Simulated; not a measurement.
CH6BFOSi can be A, `FCOB[SiH3]`, or B, `O[SiH2]CBF`.

Computed with an electronic-structure code on PBE0-D4/def2-TZVP structures; ΔE is electronic, products minus reactants. CBS: MP2 limit from def2 TZ/QZ plus the TZ coupled-cluster correction, frozen cores. Functionals use def2-TZVPP. One conformer a species, not always the lowest.

A:

Z-matrix (Å, degrees):
```
C
O 1 1.391
F 1 1.366 2 109.6
H 1 1.091 2 107.9 3 -117.7
H 1 1.094 2 111.3 3 119.1
B 2 1.356 1 121.8 3 -70.4
Si 6 2.034 2 126.5 1 -1.4
H 6 1.200 2 114.0 1 177.7
H 7 1.490 6 108.0 2 107.5
H 7 1.490 6 115.5 2 -13.7
H 7 1.489 6 109.1 2 -135.7
```

B:

```xyz
11

O     1.249   -0.960    1.330
Si   -0.118   -1.152    0.437
C    -0.179    0.116   -0.957
B    -0.286    1.527   -0.355
F     0.804    2.081    0.185
H     1.507   -0.067    1.566
H    -1.343   -1.012    1.273
H    -0.062   -2.526   -0.115
H     0.757   -0.033   -1.507
H    -1.030   -0.137   -1.596
H    -1.299    2.162   -0.262
```

Q: Which is lower in electronic energy at CCSD(T)/CBS, and by how much? (Estimate.)

A: Computed: B, by 70.1 kcal/mol.

Q: Give E(B) − E(A) in kcal/mol with r2SCAN-D4, ωB97M-V, MP2/def2-TZVPP, LDA (SPW92), BLYP-D4, CCSD/def2-TZVPP, B2PLYP. (Estimate.)

A: the program gave: r2SCAN-D4 -68.4, ωB97M-V -69.2, MP2/def2-TZVPP -73.5, LDA (SPW92) -63.9, BLYP-D4 -64.4, CCSD/def2-TZVPP -68.6, B2PLYP -68.8. None reverses the order clearly.

Q: Does the order hold for the free energy at 298.15 K (harmonic terms from PBE0-D4)? (An estimate is asked.)

A: Computed: Yes: G(B) − G(A) = -69.4 kcal/mol, for one conformer each. Modes under 60 cm⁻¹, often nearly free rotors, make the harmonic entropy too high.

Largest T1 diagnostic: 0.014.

From r2SCAN to r2SCAN0 (25 % exact exchange), in def2-TZVPP and without D4, E(B) − E(A) moves by −1.3 kcal/mol. At CCSD(T), def2-SVP lies +11.2 kcal/mol from the extrapolated value and def2-TZVPP +1.9 kcal/mol.

Wall-clock times of runs on species here (11 atoms): BLYP-D4/def2-TZVPP single point (2 runs), 1.4 to 1.7 s each; r2SCAN-D4/def2-TZVPP single point (2 runs), 2.5 to 3 s each; B97M-V/def2-TZVPP single point (2 runs), 4.7 to 5 s each; wB97M-V/def2-TZVPP single point (2 runs), 6.5 to 10 s each; PBE0-D4/def2-TZVP relaxation (2 runs), 36 to 61 s each; PBE0-D4/def2-TZVP vibrational analysis (2 runs), 99 s to 2.7 min each. They ran on 4 threads of Intel Xeon Platinum 8488C or virtual AMD Turin. The hosts were shared with other jobs. The program was a development build.
